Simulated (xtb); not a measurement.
Constitutional and geometric isomers with formula C3H8Si. All species are isolated molecules in the gas phase. One relaxed conformer stands for each flexible species; it need not be the lowest. Strings in code marks are SMILES.

Quantity: electronic energy of isomers of C3H8Si relative to `C=C[SiH2]C` (C–C–Si–C torsion 120°), in eV.

Case: `C[C@@H]1C[SiH2]1`. Geometry of `C[C@@H]1C[SiH2]1` (neutral, multiplicity 1, Å):

```xyz
12

C      1.3455    -0.7118    -0.0504
C      0.1216    -0.2541    -0.8053
C     -0.3322     1.1969    -0.5905
Si    -1.5691    -0.0827     0.0193
H      2.2486    -0.2773    -0.4822
H      1.4417    -1.7961    -0.0869
H      1.2897    -0.4082     0.9930
H      0.1509    -0.5577    -1.8474
H     -0.5305     1.7749    -1.4826
H      0.2500     1.7630     0.1239
H     -1.6567    -0.3149     1.4495
H     -2.7596    -0.3320    -0.7724
```

**Question.** Predict the electronic energy of isomers of C3H8Si relative to `C=C[SiH2]C` (C–C–Si–C torsion 120°) from GFN2-xTB (xtb).

**Answer.** 0.170 eV.
